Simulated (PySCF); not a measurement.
## How the electrostatic solvation energy scales with the dielectric constant

System: H6FGaSi2, singlet, geometry from GFN2-xTB (such geometries of metal compounds can be far from the true shape). Level: PySCF with HF/6-31G. Sums are taken with unrounded values, so a last digit can differ.

IEF-PCM at a fixed geometry gives E(solvent) - E(gas) = -11.37 kcal/mol in water (ε = 78.3553). Other solvents: acetonitrile (ε = 35.688), chloroform (ε = 4.7113).

Question: Estimate the other solvents by scaling with f(ε) = (ε - 1)/(2ε + 1) (Onsager, for a dipole).

Answer: f = 0.4905 for water; each estimate is -11.37 × f(ε)/0.4905.
| solvent | f(ε) | estimate (kcal/mol) | IEF-PCM run (kcal/mol) |
|---|---|---|---|
| acetonitrile | 0.4793 | -11.11 | -11.08 |
| chloroform | 0.3561 | -8.26 | -7.95 |
The scaling leaves out higher multipoles, the cavity's shape and the solute's polarisation. Cavity and dispersion terms are in neither column.
